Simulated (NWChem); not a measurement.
System meant: C₂H₉AlO; SMILES of its parts O(C)C.[AlH3]

The following NWChem deck was run.

```
start job
memory heap 200 mb stack 900 mb global 1100 mb
geometry units angstroms noautoz
  Al    -0.197239     1.529151    -0.058382
  H     -1.696268     1.698580     0.512399
  H      1.049763     2.058849     0.816824
  H     -0.019052     1.529893    -1.666492
  C      1.334451    -1.012922     0.135957
  O      0.023641    -0.452347     0.294117
  C     -1.035132    -1.323770    -0.126726
  H      1.544650    -1.222000    -0.935259
  H      2.049779    -0.262864     0.519542
  H      1.411305    -1.948821     0.727211
  H     -0.996369    -2.264690     0.460268
  H     -0.949331    -1.549121    -1.211739
  H     -1.983227    -0.791942     0.072505
end
basis spherical
  Al library def2-svp
  H library def2-svp
  C library def2-svp
  O library def2-svp
end
dft
  odft
  mult 2
  xc b3lyp
  iterations 150
  mulliken
end
task dft energy
```

End of the output:

```
 Summary of "ao basis" -> "" (spherical)
 ------------------------------------------------------------------------------
       Tag                 Description            Shells   Functions and Types
 ---------------- ------------------------------  ------  ---------------------
 Al                         def2-svp                 8       18   4s3p1d
 H                          def2-svp                 3        5   2s1p
 C                          def2-svp                 6       14   3s2p1d
 O                          def2-svp                 6       14   3s2p1d

                                 NWChem DFT Module
                                 -----------------

 Summary of "ao basis" -> "ao basis" (spherical)
 ------------------------------------------------------------------------------
       Tag                 Description            Shells   Functions and Types
 ---------------- ------------------------------  ------  ---------------------
 Al                         def2-svp                 8       18   4s3p1d
 H                          def2-svp                 3        5   2s1p
 C                          def2-svp                 6       14   3s2p1d
 O                          def2-svp                 6       14   3s2p1d

      Symmetry analysis of basis
      --------------------------

        a'         61
        a"         44

  number of electrons :                   42
  multiplicity        :                    2
 ------------------------------------------------------------------------
  no. of electrons and multiplicity not compatible                  42
 ------------------------------------------------------------------------
 ------------------------------------------------------------------------
  current input line :
    31: task dft energy
 ------------------------------------------------------------------------
 ------------------------------------------------------------------------
 There is an error in the input file
 ------------------------------------------------------------------------
 For more information see the NWChem manual at https://nwchemgit.github.io

0: no. of electrons and multiplicity not compatible:Received an Error in Communication
```

### Question
Can this run be used? If not, why, and what is the fix?

### Answer
The program refused the input. Cause: the multiplicity doesn't fit the number of electrons (an even count wants an odd multiplicity, and the reverse). This input runs:
```
start job
memory heap 200 mb stack 900 mb global 1100 mb
geometry units angstroms noautoz
  Al    -0.197239     1.529151    -0.058382
  H     -1.696268     1.698580     0.512399
  H      1.049763     2.058849     0.816824
  H     -0.019052     1.529893    -1.666492
  C      1.334451    -1.012922     0.135957
  O      0.023641    -0.452347     0.294117
  C     -1.035132    -1.323770    -0.126726
  H      1.544650    -1.222000    -0.935259
  H      2.049779    -0.262864     0.519542
  H      1.411305    -1.948821     0.727211
  H     -0.996369    -2.264690     0.460268
  H     -0.949331    -1.549121    -1.211739
  H     -1.983227    -0.791942     0.072505
end
basis spherical
  Al library def2-svp
  H library def2-svp
  C library def2-svp
  O library def2-svp
end
dft
  xc b3lyp
  iterations 150
  mulliken
end
task dft energy
```
It converges to -399.09111 Ha (B3LYP/def2-SVP).
